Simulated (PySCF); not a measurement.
Species: `C1CP(CCP1C)(=O)C`. The columns A, B, C and D hold Mulliken, IAO, Hirshfeld and ESP-fitted charges (e) of one PBE0/pcSseg-1 density (PySCF), in a shuffled order. Coordinates in Å (GFN2-xTB); the density's dipole moment is (-0.28, 0.25, -2.55) D.

```tsv
atom	x	y	z	A	B	C	D
C1	3.230	0.265	-0.329	-0.609	-0.164	-0.472	-0.429
P2	1.544	0.222	-1.078	+0.475	+0.141	+0.286	-0.147
C3	0.922	-1.320	-0.242	-0.439	-0.115	-0.433	-0.207
C4	-0.579	-1.463	-0.451	-0.516	-0.118	-0.412	-0.525
P5	-1.405	-0.166	0.554	+1.526	+0.434	+0.810	+1.146
C6	-3.181	-0.247	0.112	-0.690	-0.162	-0.469	-0.805
O7	-1.145	-0.301	1.993	-0.939	-0.408	-0.611	-0.691
C8	-0.787	1.418	-0.143	-0.516	-0.118	-0.412	-0.479
C9	0.721	1.450	0.055	-0.439	-0.115	-0.433	-0.204
H10	3.183	0.145	0.753	+0.143	+0.043	+0.137	+0.116
H11	3.701	1.216	-0.571	+0.156	+0.044	+0.146	+0.164
H12	3.828	-0.536	-0.760	+0.156	+0.044	+0.146	+0.162
H13	1.456	-2.174	-0.672	+0.148	+0.041	+0.156	+0.177
H14	1.138	-1.276	0.831	+0.146	+0.038	+0.164	+0.147
H15	-0.842	-1.368	-1.505	+0.147	+0.038	+0.148	+0.171
H16	-0.935	-2.429	-0.080	+0.158	+0.051	+0.165	+0.163
H17	-3.569	-1.204	0.459	+0.168	+0.055	+0.157	+0.214
H18	-3.346	-0.144	-0.956	+0.158	+0.049	+0.137	+0.197
H19	-3.696	0.549	0.648	+0.168	+0.055	+0.157	+0.213
H20	-1.272	2.223	0.419	+0.158	+0.051	+0.165	+0.146
H21	-1.051	1.511	-1.197	+0.147	+0.038	+0.148	+0.157
H22	0.957	1.212	1.098	+0.146	+0.038	+0.164	+0.139
H23	1.122	2.442	-0.177	+0.148	+0.041	+0.156	+0.177
```

Problem. Which column most likely holds the ESP-fitted charges?

Solution. D. Σ q r misses the density's dipole by 0.14 D (D), 0.62 D (B), 1.63 D (C), 3.67 D (A). Charges fitted to the outside potential are the only set here that is tied to the molecule's multipoles.

Problem. And the Hirshfeld charges?

Solution. B. The mean sizes are 0.105 e (B), 0.282 e (C), 0.303 e (D), 0.361 e (A), and Hirshfeld charges are commonly the smallest of these schemes.

As computed, A = IAO, B = Hirshfeld, C = Mulliken, D = ESP-fitted. Hydrogens on carbon: IAO +0.14 to +0.17, Hirshfeld +0.04 to +0.06, Mulliken +0.14 to +0.17, ESP-fitted +0.12 to +0.21 e.

The ESP scheme is a least-squares fit of atom-centred charges to the potential on four shells outside the van der Waals surface, with the total charge fixed. The Hirshfeld scheme divides the density at each point in proportion to the densities of the neutral, spherically averaged free atoms.

Isolated species at its GFN2-xTB geometry (one conformer only).

These values come from a run that also computed NMR shieldings. Time: 66 s of wall time (with the writing of density and orbital grids); peak memory 1.1 GiB. Hardware: an Arm Neoverse V1 with one thread, shared host.
